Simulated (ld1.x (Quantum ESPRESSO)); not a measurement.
**Configuration tests for gadolinium (Gd) (PAW)**

- Element: Gd
- Generator: ld1.x (Quantum ESPRESSO) 7.5
- Type: PAW
- Functional: PBE
- Relativity: scalar-relativistic
- Frozen core: [Kr] 4d10
- Valence charge: 18
- Reference configuration: 4f7 5s2 5p6 5d1 6s2 6p0
- Partial waves: 5s (bound): rcut 1.70, rcutus 1.85 bohr; 6s (bound): rcut 1.70, rcutus 1.85 bohr; 5p (bound): rcut 2.05, rcutus 2.25 bohr; 6p (bound, empty): rcut 2.05, rcutus 2.25 bohr; 5d (bound): rcut 2.15, rcutus 2.50 bohr; 5d channel at 0.25 Ry: rcut 2.15, rcutus 2.50 bohr; 4f (bound): rcut 0.95, rcutus 1.30 bohr; 4f channel at 0.5 Ry: rcut 0.95, rcutus 1.30 bohr
- Local potential: all-electron potential smoothed inside 2.20 bohr (lloc = -1)
- Core correction: Bessel-smoothed model core inside 0.85 bohr
- Augmentation charge: BG, radius 1.00 bohr

Energies are relative to the spin-unpolarised reference configuration 4f7 5s2 5p6 5d1 6s2 6p0; without spin polarisation the order of configurations can differ from experiment.

Its overlap operator is not positive definite in a basis up to 400 Ry (lowest eigenvalue p -0.13), so the file is unfit for use: the generalised eigenproblem breaks down once the basis is large enough, and its test numbers describe a broken file.

```
      valence configuration  charge  ΔE all-electron (eV)  error AE − PS (meV)
    4f7 5s2 5p6 5d1 6s1 6p0      +1                 6.645                 -5.7
    4f7 5s2 5p6 5d1 6s0 6p0      +2                18.745                  -30
    4f7 5s2 5p6 5d0 6s0 6p0      +3                38.580                 -9.9
4f7 5s2 5p6 5d1.5 6s1.5 6p0       0                 0.844                 -6.0
  4f7 5s2 5p6 5d1 6s1.5 6p0    +0.5                 2.678                 -1.5
    4f7 5s2 5p5 5d1 6s2 6p0      +1                32.301                  -57
    4f7 5s2 5p6 5d1 6s0 6p1      +1                10.220                 -6.7
```

Levels in the configuration 4f7 5s2 5p5 5d1 6s2 6p0:

```
level  all-electron (eV)  pseudo (eV)
   4f            -20.059      -20.467
   5s            -60.679      -60.485
   5p            -37.716      -37.777
   5d            -11.031      -11.090
   6s            -10.676      -10.648
```

The ghost test of this file was not conclusive.

Timing: the run behind this needed 2.8 s of wall time on one thread (processor not recorded).
